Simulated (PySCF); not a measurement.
One of the candidates below gave these computed data.

All candidates are C5H10Se.

- 13C NMR: chemical shifts (computed TMS as zero) by class: 44.7 (1 C), 43.2 (1 C), 40.0 (1 C), 34.3 (1 C), 20.5 (1 C) ppm [GIAO KT3/pcSseg-1]
- UV, first state: lowest singlet excitation: 4.31 eV (287 nm, f = 0.000) [TDDFT B3LYP/def2-SVPD]
- Rotational structure: rotational constants A, B, C: 4.921, 1.539, 1.237 GHz [PBE0-D3(BJ)/def2-SVP]
- Valence photoelectron: vertical ionisation energy: 8.04 eV [ΔSCF B3LYP/def2-SVPD]
- UV, strongest line: among the 10 lowest singlet transitions: S10 at 7.11 eV (174 nm, f = 0.078) [TDDFT B3LYP/def2-SVPD]
- Polarisability: 87.4 au [B3LYP/def2-SVPD]

Electronic properties: PySCF, gas phase, density fitting. Levels stand in brackets. The structure is a single PBE0-D3(BJ)/def2-SVP conformer in the gas phase; no vibrational or solvent corrections. Relativistic effects, spin–orbit coupling among them, are left out although an element past zinc is present. NMR values are class means; diastereotopic atoms form classes of their own.

Task: Which candidate is it?
A. `C=C[C@H]([SeH])CC`
B. `C[Se]CC1CC1`
C. `C[C@@H]1CC[Se]C1`

Result: C. It is `C[C@@H]1CC[Se]C1`. Numbering: `[CH3:1][C@@H:2]1[CH2:3][CH2:4][Se:5][CH2:6]1`. 5 carbons fall into 5 classes; from least to most shielded: sp3 CH carbon [C2] (44.7 ppm), ring CH2 carbon [C3] (43.2 ppm), ring sp3 carbon bound to selenium [C6] (40.0 ppm), ring sp3 carbon bound to selenium [C4] (34.3 ppm), methyl carbon [C1] (20.5 ppm). The first electron is taken from the HOMO, whose largest Löwdin shares are 0.73 on the selenium bonded to 2 C and 0.10 on each of 2 atoms of one kind (sp3 carbon bound to selenium). The optimised geometry has point group C1 and is an asymmetric top. NMR values of atoms bound to Se lack the spin–orbit term that these neighbours bring.

The others, at the same levels:
- `C=C[C@H]([SeH])CC` fails: its computed lowest singlet excitation is 4.64 eV (267 nm, f = 0.002) (against 4.31 eV), vertical ionisation energy is 8.63 eV (against 8.04 eV) and strongest line among the 10 lowest singlet transitions is S8 at 6.58 eV (188 nm, f = 0.262) (against S10 at 7.11 eV).
- `C[Se]CC1CC1` fails: its computed lowest singlet excitation is 4.60 eV (270 nm, f = 0.000) (against 4.31 eV), strongest line among the 10 lowest singlet transitions is S2 at 5.39 eV (230 nm, f = 0.047) (against S10 at 7.11 eV) and static isotropic polarisability is 89.0 au (against 87.4 au).

Each candidate is one conformer, not necessarily the lowest. The conformers computed, where there is a choice (atom-mapped SMILES and torsion angles):
- `[CH2:1]=[CH:2][C@H:3]([SeH:4])[CH2:5][CH3:6]`: C1–C2–C3–Se4 -108°, C2–C3–C5–C6 -64°, H–Se4–C3–C2 -164°
- `[CH3:1][Se:2][CH2:3][CH:4]1[CH2:5][CH2:6]1`: C1–Se2–C3–C4 65°, Se2–C3–C4–C5 -162°

The conformers of `C[C@@H]1CC[Se]C1` aren't listed.

Wall time of the runs with 16 atoms in the input: KT3/pcSseg-1 NMR shielding, 34 s; PBE0-D3(BJ)/def2-SVP geometry optimisation, 46 s; TDDFT B3LYP/def2-SVPD (3 runs), 68 s to 2 min each. They ran on one thread (processor not recorded). The times give a sense of scale, and aren't a controlled comparison.
